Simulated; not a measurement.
Values are calculated unless marked as measured or tabulated.
Task: Coulomb parameter of the 5d shell of neutral platinum in the model configuration [Xe] 4f14 5d7 6s1 6p2, as a second difference U = [E(n + 0.5) + E(n - 0.5) - 2 E(n)] / (0.5)^2 with all orbitals relaxed. "Bare": the charge of the atom changes with n. "Screened": the 6p shell takes up the change at fixed total charge, which measures U(5d,5d) + U(6p,6p) - 2 U(5d,6p). Code: a radial shooting solver on a logarithmic mesh with Libxc functionals. Model: Dirac Kohn-Sham, PBE, spin-unpolarised, spherical densities, point nucleus; open shells are shared between the two j in proportion to 2j + 1. Estimate both.

Result: U(bare) = 9.533 eV, U(screened by 6p) = 2.537 eV, against the Slater integral F0(5d,5d) = 15.676 eV with frozen orbitals. The step up makes a negative ion, whose loosely bound charge lowers the bare value.

Cost: 5 timed runs behind this needed 0.26 to 0.27 s of wall time each (median 0.27 s), on one thread (processor not recorded).
